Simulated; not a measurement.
Consider the formal exchange of groups at the As–N bond: `N[AsH]O` + `C[SiH3]` → `C[SiH2][AsH]O` + NH₃.

Program: an electronic-structure code. Geometries: PBE0-D4/def2-TZVP. ΔE: electronic, gas phase. CBS: MP2 limit from def2 TZ/QZ plus the TZ coupled-cluster correction, frozen cores. This one scheme is used for every species. Functionals use def2-TZVPP. For As outer-core shells are correlated without core-valence functions, which leaves a few kJ/mol of doubt a bond. Scalar relativity is left out up to krypton. Each species was taken in one conformer, which may not be the lowest.

`N[AsH]O`:

```xyz
7

N    -0.357   -1.062   -0.618
As   -0.684    0.657   -0.093
O     0.719    1.058    0.978
H    -0.703   -1.755    0.029
H     0.599   -1.270   -0.873
H     0.017    1.252   -1.308
H     0.410    1.120    1.885
```

`C[SiH3]`:

```xyz
8

C    -0.799    0.385   -0.434
Si    0.715   -0.345    0.389
H    -1.707    0.092    0.096
H    -0.882    0.041   -1.467
H    -0.747    1.476   -0.443
H     0.825    0.124    1.797
H     1.952    0.057   -0.334
H     0.643   -1.831    0.397
```

`C[SiH2][AsH]O`:

Cartesian coordinates in Å:
```
C 0.339 0.011 1.492
Si -0.687 -0.839 0.183
As -0.060 -0.129 -1.994
O 0.117 1.613 -1.500
H 1.382 -0.308 1.429
H -0.035 -0.216 2.493
H 0.303 1.092 1.340
H -2.133 -0.528 0.352
H -0.524 -2.321 0.216
H 1.399 -0.530 -1.749
H -0.103 2.156 -2.261
```

NH₃:

Z-matrix (Å, degrees):
```
N
H 1 1.013
H 1 1.013 2 107.1
H 1 1.013 2 107.1 3 -114.5
```

CCSD(T)/CBS gives -26.0 kJ/mol.

(1) Another level gave -20.5 kJ/mol. Which?
A. SCS-MP2/def2-TZVPP
B. CCSD/def2-TZVPP
C. PBE/def2-TZVPP
D. PBE0-D4/def2-TZVPP

Largest T1 diagnostic among the species: 0.012.

Answers

(1) B. CCSD/def2-TZVPP -20.5, SCS-MP2/def2-TZVPP -15.5, PBE -26.5, PBE0-D4 -31.3 kJ/mol.

In def2-TZVPP, CCSD(T) changes the Hartree–Fock value by −12.1 kJ/mol (the triples alone add −1.0 kJ/mol) and MP2 changes it by −11.3 kJ/mol. The D4 term adds −6.9 kJ/mol with B3LYP and −4.1 kJ/mol with PBE0; it sums over pairs of atoms, weighted by their polarisabilities, and B3LYP, whose exchange is more repulsive, gets the larger term.

B3LYP here is the variant with VWN-RPA as its local correlation; programs differ in this.

CCSD(T)/CBS has its own doubt, a few kJ/mol and more with outer-core shells, so smaller differences from it don't rank the levels.

Wall-clock times of runs on species here (4 to 11 atoms): PBE0-D4/def2-TZVPP single point (4 runs), 0.46 to 3.3 s each; PBE0-D4/def2-TZVP relaxation (4 runs), 2.4 to 31 s each; PBE0-D4/def2-TZVP vibrational analysis (3 runs), 7.5 to 77 s each; CCSD(T)/def2-TZVPP single point (4 runs), 1.6 s to 3.1 min each. They ran on 2 to 4 threads of various AMD EPYC and Arm Neoverse processors. The hosts were shared with other jobs. The program was a development build.
